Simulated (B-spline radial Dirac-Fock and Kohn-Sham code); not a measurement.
**No²⁺: non-radiative channels of the M3 vacancy**

System: the No²⁺ ion, [Rn] 5f14.

Level of theory: independent-particle rates on relativistic LDA orbitals of the hole state (multipoles up to L = 3, Coulomb Auger matrix elements, transition energies from Dirac-Fock); an atomic code on a B-spline grid. Kinetic energies are configuration averages from the vacuum level; the two-hole energies are estimated from single-hole states.

```csv
transition,kinetic energy (eV),width (meV),share (%)
M3-M5N6,250.2,3060,24.9
M3-M5N7,273.4,3700,30.1
M3-M4O3,340.5,153,1.2
M3-M5O1,426.0,360,2.9
M3-M5O2,514.5,402,3.3
M3-M5O3,626.3,349,2.8
M3-M5O4,757.1,121,1.0
M3-M5O5,774.3,184,1.5
M3-M5P1,862.9,68.2,0.6
M3-M5P2,892.3,63.6,0.5
M3-M5O6,922.5,219,1.8
M3-M5O7,925.3,244,2.0
M3-N1N3,2081.1,94.0,0.8
M3-N2N3,2284.1,124,1.0
M3-N3N3,2707.0,147,1.2
M3-N1N7,2921.7,75.5,0.6
M3-N3N4,3031.6,224,1.8
M3-N3N5,3109.4,286,2.3
M3-N2N7,3128.9,79.5,0.6
M3-N3N6,3533.2,226,1.8
M3-N3N7,3554.7,256,2.1
M3-N4N7,3877.6,74.3,0.6
M3-N6N7,4379.1,276,2.2
M3-N7N7,4400.9,110,0.9
```

Coster-Kronig rates are the weakest part of this model and often come out 1.5 to 2.5 times too large. The listed channels hold 89 % of the non-radiative rate. Summed by principal shells, of 12.3 eV in all: MMN 55.0 %, MNN 18.4 %, MMO 18.4 %, MNO 5.5 %, MMP 1.8 %, MOO 0.4 %.

Values without a named source are computed, but for edge energies of neutral atoms, which are taken from tables.
